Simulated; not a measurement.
All-electron atom: Rg in [Rn] 5f14 6d10 7s1 (a chosen configuration; the ground configuration is not known).

All-electron calculation, non-relativistic Kohn-Sham, HCTH/407, spin-unpolarised, spherical densities, point nucleus; relativity is left out, which matters for an element this heavy. Program: a radial shooting solver on a logarithmic mesh with Libxc functionals.

Energy parts (eV):
| part | energy |
|---|---|
| total | -1091322.35 |
| kinetic | 1091147.68 |
| electron-nucleus | -2587246.02 |
| Hartree | 421553.08 |
| exchange-correlation | -16777.08 |

Orbitals (lengths in bohr, moments of r in powers of bohr; r(90%) holds 90 % of the orbital's charge):
orbital,occ.,eigenvalue (eV),<r^2>,r(90%),<r^4>,<1/r>
1s,2,-148332.7,0.0002473,0.0242,1.538e-07,110.4
2s,2,-26745.29,0.003744,0.0865,0.00002333,26.39
2p,6,-26041.56,0.002735,0.0766,0.00001430,26.45
3s,2,-7182.756,0.02192,0.202,0.0007076,10.57
3p,6,-6822.764,0.01981,0.194,0.0006020,10.55
3d,10,-6148.724,0.01473,0.173,0.0003693,10.52
4s,2,-2010.791,0.09235,0.406,0.01195,4.969
4p,6,-1833.472,0.09096,0.406,0.01182,4.905
4d,10,-1499.702,0.08635,0.402,0.01116,4.783
4f,14,-1028.703,0.07355,0.383,0.008998,4.607
5s,2,-482.3074,0.3516,0.787,0.1706,2.449
5p,6,-404.9281,0.3700,0.811,0.1917,2.368
5d,10,-264.2351,0.4165,0.872,0.2526,2.193
5f,14,-84.5652,0.5614,1.04,0.5195,1.855
6s,2,-72.1365,1.577,1.68,3.529,1.097
6p,6,-47.0750,1.886,1.85,5.228,0.9990
6d,10,-8.9592,3.623,2.68,24.24,0.7375
7s,1,-3.7798,16.79,5.85,481.6,0.3298

The highest occupied level is 7s at -3.780 eV. Virial ratio -V/T = 2.00016. Summed over all electrons, <r^2> = 85.40 bohr^2, which gives a Langevin (diamagnetic) susceptibility term of -67.6 x 10^-6 cm^3/mol.

The calculation behind this took 0.17 s (wall time) on one thread (processor not recorded).
